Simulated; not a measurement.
The numbers below are computed, except where a source is named.
Ionisation ladder of actinium, from Ac44+ to Ac65+. Each ion is in the ground configuration listed by NIST, and IE = E(next ion) - E(this ion). Level of theory: scalar-relativistic Kohn-Sham, LDA (Slater exchange, VWN5 correlation), spin-polarised, spherical densities, finite nucleus; open shells are filled with parallel spins first (spin-orbit coupling, left out, can overturn this in heavy ions); Fermi nuclear charge, rms radius 5.6697 fm (a radial shooting solver on a logarithmic mesh with Libxc functionals).

| species | configuration | E (hartree) | IE, Delta-SCF (eV) | -e(HOMO) (eV) | HOMO | IE, NIST (eV) | kind | error (eV) |
|---|---|---|---|---|---|---|---|---|
| Ac44+ | [Kr] 4d9 | -24441.1254 | 2384.9 | 2353.0 | 4d down | 2362 | theory | +22.9 |
| Ac45+ | [Kr] 4d8 | -24353.4831 | 2452.3 | 2420.2 | 4d down | 2430 | theory | +22.3 |
| Ac46+ | [Kr] 4d7 | -24263.3639 | 2520.0 | 2487.8 | 4d down | 2503 | theory | +17.0 |
| Ac47+ | [Kr] 4d6 | -24170.7548 | 2588.1 | 2555.7 | 4d down | 2572 | theory | +16.1 |
| Ac48+ | [Kr] 4d5 | -24075.6452 | 2672.9 | 2639.7 | 4d up | 2639 | theory | +33.9 |
| Ac49+ | [Kr] 4d4 | -23977.4177 | 2743.1 | 2709.7 | 4d up | 2762 | theory | -18.9 |
| Ac50+ | [Kr] 4d3 | -23876.6107 | 2813.7 | 2780.1 | 4d up | 2833 | theory | -19.3 |
| Ac51+ | [Kr] 4d2 | -23773.2096 | 2884.6 | 2850.9 | 4d up | 2908 | theory | -23.4 |
| Ac52+ | [Kr] 4d1 | -23667.2014 | 2955.8 | 2922.0 | 4d up | 2980 | theory | -24.2 |
| Ac53+ | [Kr] | -23558.5761 | 3337.0 | 3304.3 | 4p | 3264 | theory | +73.0 |
| Ac54+ | [Ar] 3d10 4s2 4p5 | -23435.9424 | 3407.2 | 3374.6 | 4p down | 3334 | theory | +73.2 |
| Ac55+ | [Ar] 3d10 4s2 4p4 | -23310.7317 | 3476.5 | 3444.4 | 4p down | 3409 | theory | +67.5 |
| Ac56+ | [Ar] 3d10 4s2 4p3 | -23182.9729 | 3563.8 | 3530.3 | 4p up | 3479 | theory | +84.8 |
| Ac57+ | [Ar] 3d10 4s2 4p2 | -23052.0056 | 3635.3 | 3602.0 | 4p up | 3811 | theory | -175.7 |
| Ac58+ | [Ar] 3d10 4s2 4p1 | -22918.4110 | 3705.9 | 3673.1 | 4p up | 3893 | theory | -187.1 |
| Ac59+ | [Ar] 3d10 4s2 | -22782.2212 | 4113.7 | 4081.0 | 4s | 4093 | theory | +20.7 |
| Ac60+ | [Ar] 3d10 4s1 | -22631.0454 | 4193.8 | 4161.1 | 4s up | 4175 | semi-emp. | +18.8 |
| Ac61+ | [Ar] 3d10 | -22476.9246 | 6835.5 | 6759.1 | 3d | 6767 | theory | +68.5 |
| Ac62+ | [Ar] 3d9 | -22225.7236 | 6997.7 | 6920.7 | 3d down | 6923 | theory | +74.7 |
| Ac63+ | [Ar] 3d8 | -21968.5635 | 7160.8 | 7083.4 | 3d down | 7088 | theory | +72.8 |
| Ac64+ | [Ar] 3d7 | -21705.4098 | 7324.6 | 7246.9 | 3d down | 7265 | theory | +59.6 |
| Ac65+ | [Ar] 3d6 | -21436.2340 | 7489.1 | 7411.1 | 3d down | 7430 | theory | +59.1 |

Reference values: NIST Atomic Spectra Database (exp. = measured, semi-emp. = semi-empirical, theory = theoretical value adopted there). The ionisation energy per charge of the ion left behind rises most, in proportion, at Ac61+ ([Ar] 3d10), from 68.751 to 110.25 eV. Open shells are spherical and high-spin; term and fine-structure splittings are not resolved. Spin-orbit splitting is averaged out at the scalar-relativistic level.

Run times: 23 timed runs behind this needed 0.1 to 0.16 s of wall time each (median 0.15 s), on one thread (processor not recorded).
